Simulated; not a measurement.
A set of 12 reactions (substitution), with CCSD(T)/CBS values in kJ/mol:

```json
{"reaction": "`C/C(F)=C\\O` + `[OH][InH][Cl]` → `C[O][InH][Cl]` + `O/C=C\\F`", "ΔE": "66.6"}
{"reaction": "`BCC=N` + `CC(O)F` → `CC(F)OC=N` + `BC`", "ΔE": "-8.4"}
{"reaction": "`BB(CF)[SiH2]O` + `CSS` → `CSSCF` + `BB[SiH2]O`", "ΔE": "10.1"}
{"reaction": "`CO[Si](C)(O)Cl` + `C[O][W](=[NH])(=[NH])[OH]` → `C[O][W](=[NH])(=[NH])[O]C` + `CO[SiH](O)Cl`", "ΔE": "105.3"}
{"reaction": "`C[N](C)[Ga]([Cl])[Cl]` + `CC(C)B(O)O` → `COB(O)C(C)C` + `C[NH][Ga]([Cl])[Cl]`", "ΔE": "33.5"}
{"reaction": "`[CH3][SnH2][SeH]` + `CC(=N)O` → `COC(C)=N` + `[SeH][SnH3]`", "ΔE": "81.0"}
{"reaction": "`CCC(F)(F)F` + `N[SiH3]` → `CCN[SiH3]` + `FC(F)F`", "ΔE": "64.4"}
{"reaction": "`BCN[SiH3]` + `B[NH][AlH2]` → `BC[N](B)[AlH2]` + `N[SiH3]`", "ΔE": "-0.2"}
{"reaction": "`[CH3][Ge]([CH3])([F])[Cl]` + `[OH][Zr]([OH])([OH])[SH]` → `C[O][Zr]([OH])([OH])[SH]` + `[CH3][GeH]([F])[Cl]`", "ΔE": "95.1"}
{"reaction": "`C/C=C/C(F)F` + `CCSS` → `CCSSC` + `C=CC(F)F`", "ΔE": "10.1"}
{"reaction": "`NB(Cl)OC=S` + H₂S → `S=CS` + `NB(O)Cl`", "ΔE": "-33.1"}
{"reaction": "`CCC(F)(F)F` + `O=CO` → `O=COC(F)(F)F` + `CC`", "ΔE": "58.0"}
```

Isolated molecules relaxed with PBE0-D4/def2-TZVP; ΔE leaves out vibrations. CBS: MP2 limit from def2 TZ/QZ plus the TZ coupled-cluster correction, frozen cores. This one scheme is used for every species. Double bonds are as drawn, so ΔE can hold a change between cis and trans. DFT in def2-TZVPP. B3LYP here is the variant with VWN-RPA as its local correlation; programs differ in this. def2 core potentials past Kr. For Ga, Ge, In, Se, Sn, W, Zr outer-core shells are correlated without core-valence functions, which leaves a few kJ/mol of doubt a bond. Scalar relativity is left out up to krypton. One conformer a species, not always the lowest. Close contacts that the SMILES don't draw, and that count in the energies: H···B 1.34 Å in `BB[SiH2]O`.

Q: Give the mean, mean absolute and largest difference (level minus CCSD(T)/CBS, kJ/mol) for: PBE-D4, PBE0-D4, ωB97X-V, ωB97M-V, r2SCAN, PBE0, B3LYP, HF/def2-TZVPP, SCS-MP2/def2-TZVPP, CCSD(T)/def2-TZVPP, SCS-MP2/def2-QZVPP, HF/CBS(def2), MP2/CBS(def2), CCSD/CBS(def2). (Best estimate.)

A: the program gave:
```json
{"level": "PBE-D4", "mean": "-4.3", "mean absolute": "4.4", "largest": "-14.7"}
{"level": "PBE0-D4", "mean": "-2.0", "mean absolute": "3.1", "largest": "-7.2"}
{"level": "ωB97X-V", "mean": "-1.2", "mean absolute": "6.0", "largest": "15.9"}
{"level": "ωB97M-V", "mean": "-0.5", "mean absolute": "3.4", "largest": "-8.2"}
{"level": "r2SCAN", "mean": "-2.5", "mean absolute": "3.9", "largest": "-9.7"}
{"level": "PBE0", "mean": "-1.9", "mean absolute": "3.6", "largest": "-7.3"}
{"level": "B3LYP", "mean": "-2.3", "mean absolute": "8.5", "largest": "25.4"}
{"level": "HF/def2-TZVPP", "mean": "1.7", "mean absolute": "18.1", "largest": "87.2"}
{"level": "SCS-MP2/def2-TZVPP", "mean": "-1.4", "mean absolute": "3.4", "largest": "8.7"}
{"level": "CCSD(T)/def2-TZVPP", "mean": "-1.0", "mean absolute": "3.3", "largest": "6.4"}
{"level": "SCS-MP2/def2-QZVPP", "mean": "-0.8", "mean absolute": "1.9", "largest": "5.4"}
{"level": "HF/CBS(def2)", "mean": "1.3", "mean absolute": "18.5", "largest": "86.0"}
{"level": "MP2/CBS(def2)", "mean": "0.5", "mean absolute": "5.2", "largest": "-17.3"}
{"level": "CCSD/CBS(def2)", "mean": "1.6", "mean absolute": "2.2", "largest": "15.5"}
```

The largest T1 diagnostic in the set is 0.020, for `C[O][W](=[NH])(=[NH])[OH]` (customary mark 0.02).

CCSD(T)/CBS is a level of theory with its own doubt, and the functionals carry their triple-zeta basis error, so these figures describe this set and don't rank the functionals.

Wall times of runs on species here (3 to 18 atoms): PBE-D4/def2-TZVPP single point (46 runs), 0.2 to 11 s each on 2 to 4 threads, plus one NVIDIA H100 GPU for 4 of the runs; wB97X-V/def2-TZVPP single point (46 runs), 0.45 to 25 s each on 2 to 4 threads, plus one NVIDIA H100 GPU for 4 of the runs; wB97M-V/def2-TZVPP single point (46 runs), 0.7 to 35 s each on 2 to 4 threads, plus one NVIDIA H100 GPU for 4 of the runs; MP2/def2-QZVPP single point (40 runs), 3.5 to 53 s each on 2 to 4 threads, plus one NVIDIA H100 GPU for 8 of the runs; CCSD(T)/def2-TZVPP single point (46 runs), 0.3 s to 17 min each on 2 to 4 threads, plus one NVIDIA H100 GPU for 10 of the runs; PBE0-D4/def2-TZVP vibrational analysis (36 runs), 2.9 s to 5 min each on 2 to 4 threads, plus one NVIDIA H100 GPU for 3 of the runs. They ran on various AMD EPYC, Arm Neoverse and Intel Xeon processors (where recorded). Some hosts and some GPUs were shared with other jobs. The program was a development build.
